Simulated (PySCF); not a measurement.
Compound: C3H8B (charge -1).
SMILES with atom numbers: `[BH3-:1][CH:2]1[CH2:3][CH2:4]1` (hydrogens: H5, H6, H7 on B1; H8 on C2; H9, H10 on C3; H11, H12 on C4)

Level of theory: PBE0-D3(BJ)/def2-SVP geometry optimisation, gas phase in PySCF.

(1) Give the optimised bond lengths and angles.

Answers

(1) 
```json
{"bond": "B1–C2", "length (Å)": "1.629", "order": "single"}
{"bond": "C2–C3, C2–C4", "length (Å)": "1.507", "order": "single"}
{"bond": "C3–C4", "length (Å)": "1.505", "order": "single"}
{"bond": "B1–H5, B1–H6, B1–H7", "length (Å)": "1.254", "order": "single"}
{"bond": "C2–H8", "length (Å)": "1.102", "order": "single"}
{"bond": "C3–H9, C4–H11", "length (Å)": "1.099", "order": "single"}
{"bond": "C3–H10, C4–H12", "length (Å)": "1.097", "order": "single"}
```

Bonds in one row agree within 0.01 Å and their mean is given. Orders are formal, as drawn. A selection of angles:
```json
{"angle": "C2–B1–H5", "degrees": "110.7"}
{"angle": "C2–B1–H6", "degrees": "108.9"}
{"angle": "H5–B1–H6", "degrees": "108.9"}
{"angle": "B1–C2–C3", "degrees": "121.6"}
{"angle": "B1–C2–H8", "degrees": "116.5"}
{"angle": "C3–C2–C4", "degrees": "59.9"}
{"angle": "C3–C2–H8", "degrees": "112.6"}
{"angle": "C2–C3–C4", "degrees": "60.1"}
{"angle": "C2–C3–H9", "degrees": "120.4"}
{"angle": "C2–C3–H10", "degrees": "117.0"}
{"angle": "C4–C3–H9", "degrees": "117.6"}
{"angle": "C4–C3–H10", "degrees": "118.0"}
{"angle": "H9–C3–H10", "degrees": "113.7"}
```

Dihedral angles: B1–C2–C3–C4 111° (anticlinal); B1–C2–C4–C3 -111° (anticlinal).

The 3-membered ring C2–C3–C4 has internal angles of 59.9° to 60.1°. All 3 C–C bonds measure 1.505 to 1.507 Å. B1 (four-coordinate boron) is tetrahedral (angles from 108.7° to 110.7°).

Point group: Cs (tolerance 0.08 Å). Stationary, but not proved a minimum.

Timing: the PBE0-D3(BJ)/def2-SVP geometry optimisation behind this (12 atoms in its input) took 9.8 s on one thread (processor not recorded).
